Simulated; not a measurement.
A nudged elastic band was laid between two geometries of CH4Cl2Sn (8 atoms, charge 0, multiplicity 1).

Computed with RKS PBE/def2-SVP.

```yaml
movable_images: 5
climbing_image: yes
spring: 5.0 eV/Å²
optimiser: quadratic models (default)
start_path: straight line
force_threshold: 0.05 eV/Å
iteration_limit: 60
end_points: relaxed
```

First end point:

```xyz
8
Properties=species:S:1:pos:R:3
Sn 0.200 -0.053 0.529
H -0.473 -0.259 2.104
C 2.337 0.040 0.276
H 2.788 -0.907 0.629
H 2.552 0.182 -0.800
H 2.736 0.894 0.856
Cl -0.725 1.945 -0.356
Cl -0.611 -1.842 -0.804
```

Last end point:

```xyz
8
Properties=species:S:1:pos:R:3
Sn -0.827 -0.406 -0.665
H 1.041 0.181 2.113
C 1.847 0.228 1.354
H 1.928 -0.738 0.818
H 1.651 1.046 0.634
H 2.807 0.430 1.866
Cl -0.109 1.454 -2.035
Cl 0.467 -2.195 -1.651
```

(1) Which bonds break or form, and what moves?

(2) Give the energies along the band, and the barrier.

(3) What is the geometry of the highest image?

Answers

(1) Bonds broken: Sn1–H2, Sn1–C3. Bonds formed: H2–C3. CH4Cl2Sn becomes CH4 + Cl2Sn.

(2) The forces met the threshold. The highest image is number 2 of 0 to 6, 55.1 kcal/mol above the first end and 75.4 kcal/mol above the last; the last end lies 20.3 kcal/mol below the first. Neighbouring images differ by up to 2.4 eV, so the band resolves the path poorly. Another band between the same ends (5 images) ends at a top of the same energy, where a vibrational analysis finds 1 clearly imaginary mode. The orbitals stay closed-shell, which can raise the energy where a bond breaks towards radicals; this wasn't checked here.

```json
{"image": "0", "path coordinate (Å)": "0.00", "energy (kcal/mol)": "0.0", "Sn1–H2 (Å)": "1.73", "Sn1–C3 (Å)": "2.15", "H2–C3 (Å)": "3.37"}
{"image": "1", "path coordinate (Å)": "1.48", "energy (kcal/mol)": "0.0", "Sn1–H2 (Å)": "1.72", "Sn1–C3 (Å)": "2.15", "H2–C3 (Å)": "3.34"}
{"image": "2", "path coordinate (Å)": "2.96", "energy (kcal/mol)": "55.1", "Sn1–H2 (Å)": "1.71", "Sn1–C3 (Å)": "2.42", "H2–C3 (Å)": "2.01"}
{"image": "3", "path coordinate (Å)": "3.59", "energy (kcal/mol)": "12.2", "Sn1–H2 (Å)": "1.94", "Sn1–C3 (Å)": "2.65", "H2–C3 (Å)": "1.37"}
{"image": "4", "path coordinate (Å)": "4.22", "energy (kcal/mol)": "-18.9", "Sn1–H2 (Å)": "2.47", "Sn1–C3 (Å)": "3.17", "H2–C3 (Å)": "1.12"}
{"image": "5", "path coordinate (Å)": "4.84", "energy (kcal/mol)": "-20.2", "Sn1–H2 (Å)": "3.00", "Sn1–C3 (Å)": "3.41", "H2–C3 (Å)": "1.11"}
{"image": "6", "path coordinate (Å)": "5.47", "energy (kcal/mol)": "-20.3", "Sn1–H2 (Å)": "3.40", "Sn1–C3 (Å)": "3.41", "H2–C3 (Å)": "1.11"}
```

(3) 
```xyz
8
Properties=species:S:1:pos:R:3
Sn -0.313 -0.106 0.151
H 0.286 0.103 1.736
C 2.027 0.103 0.736
H 2.427 -0.874 0.402
H 2.323 0.945 0.080
H 2.322 0.308 1.783
Cl -0.259 1.668 -1.428
Cl -0.008 -2.147 -1.025
```

Time of the run: 2 min on 2 threads of Intel(R) Xeon(R) 6975P-C (Granite Rapids) (shared host), peak memory 0.15 GiB.
